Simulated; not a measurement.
**What each rung costs, and what it gives**

Saddle point of C2H9AlO, closed shell (CH₅AlO ([CH3][AlH][OH]) + CH₄ → C₂H₇AlO ([CH3][Al]([CH3])[OH]) + H₂; bonds formed: Al1–C6, H2–H5; bonds broken: Al1–H2, H5–C6), PBE0-D4/def2-TZVP structure:

```xyz
13
angstrom
Al -0.1790 0.2778 0.5194
H 1.0745 -0.5830 1.4077
C 0.5303 1.7920 -0.4577
O -1.6181 0.3806 1.4195
H 0.7021 -1.1319 0.5859
C -0.0523 -1.4962 -0.6442
H -0.0979 2.0235 -1.3228
H 0.5716 2.6894 0.1642
H 1.5399 1.5915 -0.8252
H -1.9915 -0.3109 1.9602
H -1.0651 -1.2987 -1.0250
H -0.0661 -2.5370 -0.3092
H 0.6514 -1.3971 -1.4727
```

Barriers are electronic and count from the start structure reached by relaxing down the imaginary mode.

Computed with an electronic-structure code (basis: as named in each row); correlated methods freeze the cores. B3LYP uses VWN-RPA correlation. Extrapolation: Hartree–Fock as exp(−7.88 √X), correlation as X^−2.97.

Times are rough, for one single point on 4 threads of a shared host (Arm Neoverse V1).

The estimate by CCSD(T) at an estimated basis limit (MP2 extrapolated from triple and quadruple zeta, plus CCSD(T) − MP2 in triple zeta) is 39.12 kcal/mol.

```
      method       basis  time (s)  barrier (kcal/mol)  method less estimate
          HF      STO-3G   under 1               80.28                 41.16
      PBE-D4      STO-3G   under 1               51.02                 11.91
       SPW92    def2-SVP   under 1               25.47                -13.65
    B3LYP-D4       6-31G   under 1               47.36                  8.25
      PBE-D4    def2-SVP   under 1               31.69                 -7.42
     PBE0-D4    def2-SVP   under 1               34.83                 -4.29
       SPW92  def2-TZVPP         1               25.72                -13.40
      PBE-D4  def2-TZVPP         2               31.86                 -7.26
     BLYP-D4  def2-TZVPP         2               36.26                 -2.85
    B3LYP-D4  def2-TZVPP         2               38.16                 -0.95
    BHLYP-D4  def2-TZVPP         2               42.09                  2.98
     PBE0-D4  def2-TZVPP         3               34.68                 -4.44
CAM-B3LYP-D4  def2-TZVPP         3               39.26                  0.14
     wB97M-V    def2-SVP         4               38.30                 -0.82
   r2SCAN-D4  def2-TZVPP         4               32.93                 -6.18
     CCSD(T)    def2-SVP         4               42.91                  3.80
  r2SCAN0-D4  def2-TZVPP         4               35.50                 -3.62
      B2PLYP  def2-TZVPP         6               39.49                  0.37
    PBE-QIDH  def2-TZVPP         6               37.59                 -1.53
     wB97X-V  def2-TZVPP         8               39.47                  0.36
     wB97M-V  def2-TZVPP         8               39.03                 -0.08
  RPA on PBE  def2-TZVPP         8               40.37                  1.26
      B97M-V  def2-TZVPP         9               37.53                 -1.59
         MP2  def2-QZVPP        29               38.41                 -0.70
     CCSD(T)  def2-TZVPP       140               40.02                  0.91
```

All methods are single points on the PBE0-D4 structures.

No T1 diagnostic of these runs exceeds 0.011.

Labels in which every atom is bracketed show which atoms are joined, not bond orders.
